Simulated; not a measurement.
The thulium ion Tm4+, 65 electrons, occupied as [Xe] 4f11. All-electron calculation, scalar-relativistic Kohn-Sham, BP86, spin-polarised, spherical densities, finite nucleus; open shells are filled with parallel spins first (spin-orbit coupling, left out, can overturn this in heavy ions); Fermi nuclear charge, rms radius 5.2256 fm. Program: a radial shooting solver on a logarithmic mesh with Libxc functionals.

Radial electron density D(r) = 4 pi r^2 rho(r):

| r (bohr) | D(r) (e/bohr) | spin D(r) |
|---|---|---|
| 0.003508 | 34.97 | 0.0000203 |
| 0.004679 | 48.89 | 0.0000272 |
| 0.006241 | 64.80 | 0.0000335 |
| 0.008324 | 80.12 | 0.0000360 |
| 0.01101 | 90.56 | 0.0000300 |
| 0.01469 | 92.99 | 0.00000943 |
| 0.01959 | 87.50 | -0.0000332 |
| 0.02613 | 82.54 | -0.000119 |
| 0.03485 | 90.54 | -0.000327 |
| 0.04648 | 112.0 | -0.000760 |
| 0.062 | 124.8 | -0.000575 |
| 0.08203 | 111.3 | 0.00722 |
| 0.1094 | 94.81 | 0.0564 |
| 0.1459 | 106.2 | 0.253 |
| 0.1946 | 107.2 | 0.820 |
| 0.2596 | 69.00 | 1.97 |
| 0.3462 | 52.64 | 3.50 |
| 0.4581 | 62.40 | 4.42 |
| 0.611 | 47.30 | 3.97 |
| 0.815 | 24.17 | 2.60 |
| 1.087 | 14.46 | 1.23 |
| 1.45 | 8.131 | 0.365 |
| 1.934 | 2.593 | 0.0475 |
| 2.558 | 0.3942 | -0.0000988 |
| 3.412 | 0.02099 | -0.000361 |
| 4.551 | 0.0003191 | -0.0000112 |

D(r) has 4 maxima, at r = 0.0137, 0.0615, 0.171, 0.462 bohr, and minima at 0.0263, 0.112, 0.330 bohr, inside which lie 1.93, 11.11, 29.64 electrons.

Timing: the calculation behind this took 0.21 s of wall time on one thread (processor not recorded).
